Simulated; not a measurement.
Geometry optimisation, DFT r2SCAN-D3(BJ), scalar-relativistic, plane waves, PAW.

Input file:

```yaml
accuracy: low
crystal:
  lattice:
    - [6.87, 0.0, 0.0]
    - [3.435, 5.949595, 0.0]
    - [0.0, 0.0, 15.58843]
  atoms:
    - { symbol: Be, position: [0.0, 0.0, 0.0641501] }
    - { symbol: Be, position: [0.3333333, 0.0, 0.0641501] }
    - { symbol: Be, position: [0.6666667, 0.0, 0.0641501] }
    - { symbol: Be, position: [0.0, 0.3333333, 0.0641501] }
    - { symbol: Be, position: [0.3333333, 0.3333333, 0.0641501] }
    - { symbol: Be, position: [0.6666667, 0.3333333, 0.0641501] }
    - { symbol: Be, position: [0.0, 0.6666667, 0.0641501] }
    - { symbol: Be, position: [0.3333333, 0.6666667, 0.0641501] }
    - { symbol: Be, position: [0.6666667, 0.6666667, 0.0641501] }
    - { symbol: Be, position: [-0.1111111, 0.2222222, 0.1792493] }
    - { symbol: Be, position: [0.2222222, 0.2222222, 0.1792493] }
    - { symbol: Be, position: [0.5555556, 0.2222222, 0.1792493] }
    - { symbol: Be, position: [-0.1111111, 0.5555556, 0.1792493] }
    - { symbol: Be, position: [0.2222222, 0.5555556, 0.1792493] }
    - { symbol: Be, position: [0.5555556, 0.5555556, 0.1792493] }
    - { symbol: Be, position: [-0.1111111, 0.8888889, 0.1792493] }
    - { symbol: Be, position: [0.2222222, 0.8888889, 0.1792493] }
    - { symbol: Be, position: [0.5555556, 0.8888889, 0.1792493] }
    - { symbol: Be, position: [0.0, 0.0, 0.2943484] }
    - { symbol: Be, position: [0.3333333, 0.0, 0.2943484] }
    - { symbol: Be, position: [0.6666667, 0.0, 0.2943484] }
    - { symbol: Be, position: [0.0, 0.3333333, 0.2943484] }
    - { symbol: Be, position: [0.3333333, 0.3333333, 0.2943484] }
    - { symbol: Be, position: [0.6666667, 0.3333333, 0.2943484] }
    - { symbol: Be, position: [0.0, 0.6666667, 0.2943484] }
    - { symbol: Be, position: [0.3333333, 0.6666667, 0.2943484] }
    - { symbol: Be, position: [0.6666667, 0.6666667, 0.2943484] }
    - { symbol: H, position: [0.7964483, 0.0915596, 0.4072527] }
    - { symbol: H, position: [0.9275473, 0.0253283, 0.4072527] }
basis:
  ecutwfc: 500.0
kpoints:
  mp_grid: { grid: [2, 2, 1] }
hamiltonian:
  xc: r2scan
  dispersion: d3bj
scf:
  occupations: { method: fermi_dirac, width: 0.15 }
  lower_state_search: "off"
relax:
  f_tol: 0.08
  max_steps: 25
  adjacent_minimum: "off"
  constraints: [{ sites: [0, 1, 2, 3, 4, 5, 6, 7, 8] }]
```

Command:

```bash
$ dft run input.yaml --threads 1 --pin off --max-ram 3072MiB --backend cpu --events-out ev --progress --plain --runs-dir out
```

Where does it end, and by what steps?

It converged. The threshold is loose, so the end isn't yet a minimum. Limits of this set-up: coarse k mesh, thin slab, slab without dipole correction, low accuracy level. After 14 steps the energy has fallen by 1.165 eV; H29 moved furthest, 2.16 Å.

```json
{"step": "0", "energy less start (eV)": "0.0000", "largest force component (eV/Å)": "0.897", "accepted": "yes"}
{"step": "1", "energy less start (eV)": "-0.3014", "largest force component (eV/Å)": "0.673", "accepted": "yes"}
{"step": "2", "energy less start (eV)": "-0.5017", "largest force component (eV/Å)": "0.556", "accepted": "yes"}
{"step": "3", "energy less start (eV)": "-0.6610", "largest force component (eV/Å)": "0.419", "accepted": "yes"}
{"step": "4", "energy less start (eV)": "-0.7924", "largest force component (eV/Å)": "0.302", "accepted": "yes"}
{"step": "5", "energy less start (eV)": "-0.8935", "largest force component (eV/Å)": "0.210", "accepted": "yes"}
{"step": "6", "energy less start (eV)": "-0.9604", "largest force component (eV/Å)": "0.149", "accepted": "yes"}
{"step": "7", "energy less start (eV)": "-1.0050", "largest force component (eV/Å)": "0.102", "accepted": "yes"}
{"step": "8", "energy less start (eV)": "-1.0426", "largest force component (eV/Å)": "0.129", "accepted": "yes"}
{"step": "9", "energy less start (eV)": "-1.0484", "largest force component (eV/Å)": "0.146", "accepted": "yes"}
{"step": "10", "energy less start (eV)": "-1.0859", "largest force component (eV/Å)": "0.125", "accepted": "yes"}
{"step": "11", "energy less start (eV)": "-1.1434", "largest force component (eV/Å)": "0.106", "accepted": "yes"}
{"step": "12", "energy less start (eV)": "-0.5068", "largest force component (eV/Å)": "1.601", "accepted": "no"}
{"step": "13", "energy less start (eV)": "-1.1153", "largest force component (eV/Å)": "0.210", "accepted": "no"}
{"step": "14", "energy less start (eV)": "-1.1649", "largest force component (eV/Å)": "0.030", "accepted": "yes"}
```

```xyz
29
Lattice="6.8700 0.0000 0.0000 3.4350 5.9496 0.0000 0.0000 0.0000 15.5884" Properties=species:S:1:pos:R:3
Be 0.000 0.000 1.000
Be 2.290 0.000 1.000
Be 4.580 0.000 1.000
Be 1.145 1.983 1.000
Be 3.435 1.983 1.000
Be 5.725 1.983 1.000
Be 2.290 3.966 1.000
Be 4.580 3.966 1.000
Be 6.870 3.966 1.000
Be 0.123 1.252 2.840
Be 2.290 1.463 2.841
Be 4.458 1.252 2.838
Be 1.024 3.235 2.841
Be 3.557 3.235 2.840
Be 5.725 3.446 2.843
Be 2.290 5.430 2.840
Be 4.458 5.218 2.840
Be 6.992 5.219 2.841
Be 0.000 0.001 4.698
Be 2.291 0.002 4.632
Be 4.580 0.000 4.695
Be 1.146 1.983 4.697
Be 3.435 1.984 4.695
Be 5.726 1.985 4.632
Be 2.291 3.968 4.631
Be 4.580 3.966 4.698
Be 6.871 3.967 4.696
H 6.005 0.434 7.999
H 6.460 0.147 8.513
```

Whether the end is a true minimum wasn't checked by a vibrational analysis.

The run took 9.2 min on 1 thread of Arm Neoverse V1, on a shared host, peak memory 1.4 GiB.
